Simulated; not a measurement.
`O[SiH2]OC(O)F` + `O[Si](O)(O)O` → `O[SiH2]O[Si](O)(O)O` + `OC(O)F`  (ligand exchange at the Si–O bond)

Calculated with an electronic-structure code (gas phase, PBE0-D4/def2-TZVP geometries, no zero-point term in ΔE). CCSD(T)/CBS is the MP2 limit (def2-TZVPP, def2-QZVPP) plus CCSD(T) − MP2 in def2-TZVPP, frozen cores. This one scheme is used for every species. One conformer a species, not always the lowest.

`O[SiH2]OC(O)F`:

```xyz
11

O     1.905    1.068    0.000
Si    0.357    1.299   -0.474
O    -0.444   -0.138   -0.719
C    -0.382   -1.214    0.119
O    -1.515   -1.949    0.077
F    -0.171   -0.731    1.416
H     2.051    0.841    0.920
H     0.389    1.932   -1.805
H    -0.390    2.105    0.519
H     0.464   -1.870   -0.098
H    -2.265   -1.342    0.044
```

`O[Si](O)(O)O`:

Cartesian coordinates in Å:
```
O -1.450 0.703 0.254
Si 0.000 0.000 0.000
O 0.104 -0.274 -1.605
O 0.229 -1.441 0.728
O 1.117 1.012 0.622
H -2.177 0.392 -0.287
H 0.749 -0.923 -1.888
H 0.479 -1.420 1.653
H 0.949 1.950 0.522
```

`O[SiH2]O[Si](O)(O)O`:

Z-matrix (Å, degrees):
```
Si
O 1 1.646
O 1 1.635 2 110.4
H 1 1.484 2 107.6 3 -122.3
H 1 1.478 2 108.5 3 117.2
Si 2 1.619 1 135.7 3 39.2
H 3 0.963 1 114.4 2 -42.5
O 6 1.625 2 114.8 1 104.7
O 6 1.641 2 104.5 1 -12.3
O 6 1.630 2 109.8 1 -135.5
H 8 0.958 6 117.1 2 87.9
H 9 0.958 6 116.9 2 165.6
H 10 0.958 6 117.4 2 36.7
```

`OC(O)F`:

Cartesian coordinates in Å:
```
O 0.614 -0.643 0.801
C 0.238 0.102 -0.299
O -1.042 0.577 -0.215
F 0.365 -0.751 -1.350
H 0.559 -0.075 1.575
H 0.887 0.965 -0.479
H -1.621 -0.174 -0.033
```

| species | SCS-MP2/def2-TZVPP energy (Eh) |
| --- | --- |
| `O[SiH2]OC(O)F` | -655.24914 |
| `O[Si](O)(O)O` | -592.15576 |
| `O[SiH2]O[Si](O)(O)O` | -957.62213 |
| `OC(O)F` | -289.79008 |

Q: Work out ΔE.

A: ΔE = (-957.62213) + (-289.79008) − (-655.24914) − (-592.15576) = -0.00731 Eh = -19.2 kJ/mol. CCSD(T)/CBS gives -19.6 kJ/mol.

Largest T1 diagnostic among the species: 0.012.

The D4 term adds −3.7 kJ/mol with B3LYP and −2.2 kJ/mol with PBE0; it sums over pairs of atoms, weighted by their polarisabilities, and B3LYP, whose exchange is more repulsive, gets the larger term.

B3LYP here is the variant with VWN-RPA as its local correlation; programs differ in this.

Wall-clock times of runs on species here (7 to 13 atoms): PBE0-D4/def2-TZVPP single point (4 runs), 2.1 to 5 s each on 2 to 4 threads, plus one NVIDIA H100 GPU for one of the runs; CCSD(T)/def2-TZVPP single point (4 runs), 10 s to 5.9 min each on 2 to 4 threads, plus one NVIDIA H100 GPU for 2 of the runs; CCSD(T)/def2-QZVPP single point, 34 s on one NVIDIA H100 GPU, with 2 threads; PBE0-D4/def2-TZVP vibrational analysis (2 runs), 60 s to 4.1 min each on 2 threads. They ran on AMD EPYC 7R13 or Arm Neoverse V1 (where recorded). Some hosts and some GPUs were shared, so the times are rough. The program was a development build.
